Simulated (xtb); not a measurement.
xtb input (GFN1-xTB):

```bash
xtb mol.xyz --gfn 1 --sp --chrg 0 --uhf 1
```
mol.xyz:
```
5

Cd    -0.26719570    -0.16242977    -0.22077750
C      1.35646363     0.82460186     1.12081387
H      1.86111821     0.00485552     1.62416967
H      0.81830230     1.47429464     1.80514496
H      2.00719141     1.36986754     0.44312216
```

Output:

```
-----------------------------------------------------------
     |                   =====================                   |
     |                           x T B                           |
     |                   =====================                   |
     |                         S. Grimme                         |
     |          Mulliken Center for Theoretical Chemistry        |
     |                    University of Bonn                     |
      -----------------------------------------------------------

   xtb is free software: you can redistribute it and/or modify it under
   the terms of the GNU Lesser General Public License as published by
   the Free Software Foundation, either version 3 of the License, or
   (at your option) any later version.

   xtb is distributed in the hope that it will be useful,
   but WITHOUT ANY WARRANTY; without even the implied warranty of
   MERCHANTABILITY or FITNESS FOR A PARTICULAR PURPOSE.  See the
   GNU Lesser General Public License for more details.

   Cite this work as:
   * C. Bannwarth, E. Caldeweyher, S. Ehlert, A. Hansen, P. Pracht,
     J. Seibert, S. Spicher, S. Grimme, WIREs Comput. Mol. Sci., 2020, 11,
     e01493. DOI: 10.1002/wcms.1493

   for GFN2-xTB:
   * C. Bannwarth, S. Ehlert and S. Grimme., J. Chem. Theory Comput., 2019,
     15, 1652-1671. DOI: 10.1021/acs.jctc.8b01176
   for GFN1-xTB:
   * S. Grimme, C. Bannwarth, P. Shushkov, J. Chem. Theory Comput., 2017,
     13, 1989-2009. DOI: 10.1021/acs.jctc.7b00118
   for GFN0-xTB:
   * P. Pracht, E. Caldeweyher, S. Ehlert, S. Grimme, ChemRxiv, 2019, preprint.
     DOI: 10.26434/chemrxiv.8326202.v1
   for GFN-FF:
   * S. Spicher and S. Grimme, Angew. Chem. Int. Ed., 2020, 59, 15665-15673.
     DOI: 10.1002/anie.202004239

   for ALPB and GBSA implicit solvation:
   * S. Ehlert, M. Stahn, S. Spicher, S. Grimme, J. Chem. Theory Comput.,
     2021, 17, 4250-4261. DOI: 10.1021/acs.jctc.1c00471

   for ddCOSMO and CPCM-X implicit solvation:
   * M. Stahn, S. Ehlert, S. Grimme, J. Phys. Chem. A,
     2023, XX, XXXX-XXXX. DOI: 10.1021/acs.jpca.3c04382

   for DFT-D4:
   * E. Caldeweyher, C. Bannwarth and S. Grimme, J. Chem. Phys., 2017,
     147, 034112. DOI: 10.1063/1.4993215
   * E. Caldeweyher, S. Ehlert, A. Hansen, H. Neugebauer, S. Spicher,
     C. Bannwarth and S. Grimme, J. Chem. Phys., 2019, 150, 154122.
     DOI: 10.1063/1.5090222
   * E. Caldeweyher, J.-M. Mewes, S. Ehlert and S. Grimme, Phys. Chem. Chem. Phys.
     2020, 22, 8499-8512. DOI: 10.1039/D0CP00502A

   for sTDA-xTB:
   * S. Grimme and C. Bannwarth, J. Chem. Phys., 2016, 145, 054103.
     DOI: 10.1063/1.4959605

   in the mass-spec context:
   * V. Asgeirsson, C. Bauer and S. Grimme, Chem. Sci., 2017, 8, 4879.
     DOI: 10.1039/c7sc00601b
   * J. Koopman and S. Grimme, ACS Omega 2019, 4, 12, 15120-15133.
     DOI: 10.1021/acsomega.9b02011

   for metadynamics refer to:
   * S. Grimme, J. Chem. Theory Comput., 2019, 155, 2847-2862
     DOI: 10.1021/acs.jctc.9b00143

   for SPH calculations refer to:
   * S. Spicher and S. Grimme, J. Chem. Theory Comput., 2021, 17, 1701-1714
     DOI: 10.1021/acs.jctc.0c01306

   for ONIOM refer to:
   * C. Plett, A. Katbashev, S. Ehlert, S. Grimme, M. Bursch,
     Phys. Chem. Chem. Phys., 2023, 25, 17860-17868. DOI: 10.1039/D3CP02178E

   for DIPRO refer to:
   * J. Kohn, N. Gildemeister, S. Grimme, D. Fazzi, A. Hansen,
     J. Chem. Phys., 2023, just accepted.

   for PTB refer to:
   * S. Grimme, M. Mueller, A. Hansen, J. Chem. Phys., 2023, 158, 124111.
     DOI: 10.1063/5.0137838

   with help from (in alphabetical order)
   P. Atkinson, C. Bannwarth, F. Bohle, G. Brandenburg, E. Caldeweyher
   M. Checinski, S. Dohm, S. Ehlert, S. Ehrlich, I. Gerasimov, C. Hölzer
   A. Katbashev, J. Kohn, J. Koopman, C. Lavigne, S. Lehtola, F. März, M. Müller,
   F. Musil, H. Neugebauer, J. Pisarek, C. Plett, P. Pracht, F. Pultar,
   J. Seibert, P. Shushkov, S. Spicher, M. Stahn, M. Steiner, T. Strunk,
   J. Stückrath, T. Rose, and J. Unsleber

   ID    Z sym.   atoms
    1   48 Cd     1
    2    6 C      2
    3    1 H      3-5

           -------------------------------------------------
          |                Calculation Setup                |
           -------------------------------------------------

           -------------------------------------------------
          |                 G F N 1 - x T B                 |
           -------------------------------------------------

        Reference                      10.1021/acs.jctc.7b00118
      * Hamiltonian:
        H0-scaling (s, p, d)           1.850000    2.250000    2.000000
        zeta-weighting                 0.000000
      * Dispersion:
        s8                             2.400000
        a1                             0.630000
        a2                             5.000000
        s9                             0.000000
      * Repulsion:
        kExp                           1.500000
        rExp                           1.000000
      * Coulomb:
        alpha                          2.000000
        third order                    atomic
        anisotropic                    false
      * Halogen bond correction:
        rad-scale                      1.300000
        damping                        0.440000

          ...................................................
          :                      SETUP                      :
          :.................................................:
          :  # basis functions                  14          :
          :  # atomic orbitals                  14          :
          :  # shells                           10          :
          :  # electrons                         9          :
          :  # halogen bonds                     0          :
          :  max. iterations                   250          :
          :  Hamiltonian                  GFN1-xTB          :
          :  restarted?                      false          :
          :  GBSA solvation                  false          :
          :  PC potential                    false          :
          :  electronic temp.          300.0000000     K    :
          :  accuracy                    1.0000000          :
          :  -> integral cutoff          0.2500000E+02      :
          :  -> integral neglect         0.1000000E-07      :
          :  -> SCF convergence          0.1000000E-05 Eh   :
          :  -> wf. convergence          0.2000000E-04 e    :
          :  Broyden damping             0.4000000          :
          :  net charge                          0          :
          :  unpaired electrons                  1          :
          ...................................................

 iter      E             dE          RMSdq      gap      omega  full diag
   1     -4.5601595 -0.456016E+01  0.662E+00    3.76       0.0  T
   2     -4.5714178 -0.112583E-01  0.409E+00    4.51       1.0  T
   3     -4.5714417 -0.239326E-04  0.740E-01    4.89       1.0  T
   4     -4.5720673 -0.625594E-03  0.153E-01    4.65       1.0  T
   5     -4.5721192 -0.518335E-04  0.118E-02    4.71       3.8  T
   6     -4.5721192 -0.695988E-07  0.108E-03    4.70      41.4  T
   7     -4.5721192  0.109045E-08  0.112E-03    4.70      40.1  T
   8     -4.5721192 -0.141026E-08  0.207E-05    4.70    2162.9  T
   9     -4.5721192 -0.451195E-12  0.177E-08    4.70  100000.0  T

   *** convergence criteria satisfied after 9 iterations ***

         #    Occupation            Energy/Eh            Energy/eV
      -------------------------------------------------------------
         1        2.0000           -0.5960488             -16.2193
         2        2.0000           -0.4966038             -13.5133
         3        2.0000           -0.4966038             -13.5133
         4        2.0000           -0.4621220             -12.5750
         5        1.0000           -0.3118844              -8.4868 (HOMO)
         6                         -0.1389891              -3.7821 (LUMO)
         7                         -0.1389891              -3.7821
         8                         -0.1134034              -3.0859
         9                         -0.0187976              -0.5115
        10                         -0.0187976              -0.5115
       ...                                ...                  ...
        14                          0.4378571              11.9147
      -------------------------------------------------------------
                  HL-Gap            0.1728954 Eh            4.7047 eV
             Fermi-level           -0.3062200 Eh           -8.3327 eV

 SCC (total)                   0 d,  0 h,  0 min,  0.005 sec
 SCC setup                      ...        0 min,  0.000 sec (  2.975%)
 Dispersion                     ...        0 min,  0.000 sec (  2.555%)
 classical contributions        ...        0 min,  0.000 sec (  0.647%)
 integral evaluation            ...        0 min,  0.001 sec ( 19.580%)
 iterations                     ...        0 min,  0.002 sec ( 36.093%)
 molecular gradient             ...        0 min,  0.002 sec ( 33.111%)
 printout                       ...        0 min,  0.000 sec (  4.623%)

         :::::::::::::::::::::::::::::::::::::::::::::::::::::
         ::                     SUMMARY                     ::
         :::::::::::::::::::::::::::::::::::::::::::::::::::::
         :: total energy              -4.520699781186 Eh    ::
         :: gradient norm              0.036795708484 Eh/a0 ::
         :: HOMO-LUMO gap              4.704722378174 eV    ::
         ::.................................................::
         :: SCC energy                -4.572119241084 Eh    ::
         :: -> electrostatic           0.001326947986 Eh    ::
         :: repulsion energy           0.052434317057 Eh    ::
         :: dispersion energy         -0.001014857159 Eh    ::
         :: halogen bond corr.         0.000000000000 Eh    ::
         :: add. restraining           0.000000000000 Eh    ::
         :: total charge               0.000000000000 e     ::
         :::::::::::::::::::::::::::::::::::::::::::::::::::::

           -------------------------------------------------
          |                Property Printout                |
           -------------------------------------------------

    * Orbital Energies and Occupations

         #    Occupation            Energy/Eh            Energy/eV
      -------------------------------------------------------------
         1        2.0000           -0.5960488             -16.2193
         2        2.0000           -0.4966038             -13.5133
         3        2.0000           -0.4966038             -13.5133
         4        2.0000           -0.4621220             -12.5750
         5        1.0000           -0.3118844              -8.4868 (HOMO)
         6                         -0.1389891              -3.7821 (LUMO)
         7                         -0.1389891              -3.7821
         8                         -0.1134034              -3.0859
         9                         -0.0187976              -0.5115
        10                         -0.0187976              -0.5115
        11                          0.1146249               3.1191
        12                          0.3142505               8.5512
        13                          0.3142505               8.5512
        14                          0.4378571              11.9147
      -------------------------------------------------------------
                  HL-Gap            0.1728954 Eh            4.7047 eV
             Fermi-level           -0.3062200 Eh           -8.3327 eV

  Mulliken/CM5 charges         n(s)   n(p)   n(d)
     1Cd    0.10031  0.12806   1.727  0.173  0.000
     2C    -0.19050 -0.36401   1.038  3.153  0.000
     3H     0.03006  0.07865   0.970  0.000  0.000
     4H     0.03006  0.07865   0.970  0.000  0.000
Note: The following floating-point exceptions are signalling: IEEE_DENORMAL
normal termination of xtb
     5H     0.03006  0.07865   0.970  0.000  0.000

Wiberg/Mayer (AO) data.
largest (>0.10) Wiberg bond orders for each atom

 ---------------------------------------------------------------------------
     #   Z sym  total        # sym  WBO       # sym  WBO       # sym  WBO
 ---------------------------------------------------------------------------
     1  48 Cd   0.660 --     2 C    0.571
     2   6 C    3.499 --     5 H    0.976     3 H    0.976     4 H    0.976
                             1 Cd   0.571
     3   1 H    1.008 --     2 C    0.976
     4   1 H    1.008 --     2 C    0.976
     5   1 H    1.008 --     2 C    0.976
 ---------------------------------------------------------------------------

Topologies differ in total number of bonds
Writing topology from bond orders to xtbtopo.mol

 dipole moment from electron density (au)
     X       Y       Z
  -0.0735  -0.0447  -0.0608  total (Debye):    0.268

           -------------------------------------------------
          | TOTAL ENERGY               -4.520699781186 Eh   |
          | GRADIENT NORM               0.036795708484 Eh/α |
          | HOMO-LUMO GAP               4.704722378174 eV   |
           -------------------------------------------------

------------------------------------------------------------------------
------------------------------------------------------------------------
 total:
 SCF:
```
